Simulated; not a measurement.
The tellurium ion Te0.25+, 51.75 electrons, occupied as [Kr] 4d10 5s2 5p(up 2.75, down 1) (fractional occupations, a model configuration).

All-electron calculation, scalar-relativistic Kohn-Sham, PBE, spin-polarised, spherical densities, point nucleus. Program: a radial shooting solver on a logarithmic mesh with Libxc functionals.

Energy parts (Ry):
part                        energy
total                 -13588.87438
kinetic                14238.07600
electron-nucleus      -32864.66976
Hartree                 5388.67464
exchange-correlation    -350.95527

Orbitals (lengths in bohr, moments of r in powers of bohr; r(90%) holds 90 % of the orbital's charge):
orbital	occ.	eigenvalue (Ry)	<r>	<r^4>	<1/r>	r(90%)
1s up	1	-2324.863	0.02781	2.871e-06	55.58	0.0500
1s down	1	-2324.860	0.02781	2.871e-06	55.58	0.0500
2s up	1	-356.6444	0.1198	0.0004926	12.72	0.185
2s down	1	-356.6430	0.1198	0.0004926	12.72	0.185
2p up	3	-320.1641	0.1048	0.0003555	12.18	0.170
2p down	3	-320.1614	0.1048	0.0003555	12.18	0.170
3s up	1	-71.09522	0.3221	0.02141	4.545	0.473
3s down	1	-71.09235	0.3221	0.02141	4.545	0.473
3p up	3	-59.23818	0.3202	0.02254	4.323	0.481
3p down	3	-59.23489	0.3202	0.02254	4.323	0.481
3d up	5	-41.31477	0.2968	0.01995	4.088	0.467
3d down	5	-41.31165	0.2968	0.01994	4.088	0.467
4s up	1	-12.23574	0.7646	0.6456	1.822	1.10
4s down	1	-12.22876	0.7646	0.6448	1.821	1.10
4p up	3	-8.56247	0.8212	0.9078	1.663	1.20
4p down	3	-8.55523	0.8209	0.9043	1.664	1.20
4d up	5	-3.21743	0.9733	2.193	1.367	1.49
4d down	5	-3.20471	0.9699	2.141	1.370	1.49
5s up	1	-1.29011	2.076	36.96	0.6243	3.04
5s down	1	-1.20782	2.069	37.09	0.6291	3.04
5p up	2.75	-0.60793	2.599	100.8	0.4933	3.90
5p down	1	-0.52260	2.642	112.8	0.4888	4.01

The highest occupied level is 5p down at -7.110 eV. The density falls to 0.001 e/bohr^3 at r = 4.51 bohr. Spin moment in Bohr magnetons: 1.75. Summed over all electrons, <r^2> = 58.36 bohr^2, which gives a Langevin (diamagnetic) susceptibility term of -46.2 x 10^-6 cm^3/mol.

Timing: the run behind this took 0.28 s (wall time) on one thread (processor not recorded).
